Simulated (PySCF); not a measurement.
**Polarisability and C₆ of Rn²⁺ (radon, charge +2)**

[Xe] 4f14 5d10 6s2 6p4, high-spin 3P determinant. Computed with PySCF 2.14 in aug-cc-pVQZ-DK3 (10s9p7d4f2g, 118 functions), with the spin-free X2C one-electron Hamiltonian (Gaussian nucleus). Coupled (time-dependent) response in atomic units; α is the mean over directions.

```
method  mean α (bohr³)         α xx, yy, zz  C₆ (like pair)  S(−4)
   UHF           15.21  14.96, 15.71, 14.96           128.1  34.52
```

S(−4) is the Cauchy moment in α(ω) = α(0) + S(−4) ω² + …

Spin-orbit coupling is absent.

α(iu) at UHF:

| u (hartree) | α(iu) (bohr³) |
| --- | --- |
| 0 | 15.21 |
| 0.0500 | 15.12 |
| 0.100 | 14.87 |
| 0.200 | 13.96 |
| 0.300 | 12.69 |
| 0.500 | 9.965 |
| 0.750 | 7.224 |
| 1.00 | 5.383 |
| 1.50 | 3.342 |
| 2.00 | 2.322 |
| 3.00 | 1.348 |
| 5.00 | 0.6296 |

A single London oscillator, α(iu) = α/(1 + u²/ω²), gives C₆ = (3/4) ω α². Matching the computed C₆ needs ω = 4 × 128.1 / (3 × 15.21²) = 0.738 hartree.

For an ion, C₆ is the dispersion term alone; charge-induced terms of lower order in 1/R come first.

The components differ because the open shell of this determinant is not spherical; for a pure term their mean is the scalar polarisability.

Spin-orbit coupling is strong in this species (close to jj coupling), so the high-spin LS determinant is a model state, not a physical level.
